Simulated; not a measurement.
**Question.** Name a neutral molecule of Al, C, I and H with ideal-gas entropy at 298 K and 1 bar (rigid rotor, harmonic PBE0-D4/def2-TZVP) between 352 and 368 J/(mol·K) and LUMO energy (ωB97M-V/def2-TZVPP) between -0.55 and -0.25 eV (PBE0-D4/def2-TZVP geometry).

**Answer.** `[I][Al]1[CH2][AlH]1` (356 J/(mol·K), -0.53 eV). Other molecules can fit too; these were computed, each in one conformer that needn't be the lowest.

Wall time of a run on this molecule: PBE0-D4/def2-TZVP vibrational analysis, 2.8 min. It ran on 2 threads of Arm Neoverse V1. Shared host; development build.
